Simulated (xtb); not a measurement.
xtb input (GFN2-xTB) for HgBr₂ in a triplet state, an excited state that relaxes to a bent structure here (the ground state is a linear closed-shell singlet):

```bash
xtb mol.xyz --gfn 2 --ohess tight --chrg 0 --uhf 2
```
mol.xyz:
```
3

Hg     0.02884678    -0.03001442    -0.03176057
Br    -0.25347673     1.88763930    -1.54848684
Br     0.21991179    -1.88324244     1.54215677
```

End of the output:

```
optimized geometry written to: xtbopt.xyz

           -------------------------------------------------
          | TOTAL ENERGY               -8.972633581998 Eh   |
          | TOTAL ENTHALPY             -8.966000694142 Eh   |
          | TOTAL FREE ENERGY          -9.006826197557 Eh   |
          | GRADIENT NORM               0.000012057320 Eh/α |
          | HOMO-LUMO GAP               8.121415590962 eV   |
           -------------------------------------------------

------------------------------------------------------------------------
------------------------------------------------------------------------
 total:
 SCF:
 ANC optimizer:
 analytical hessian:
```
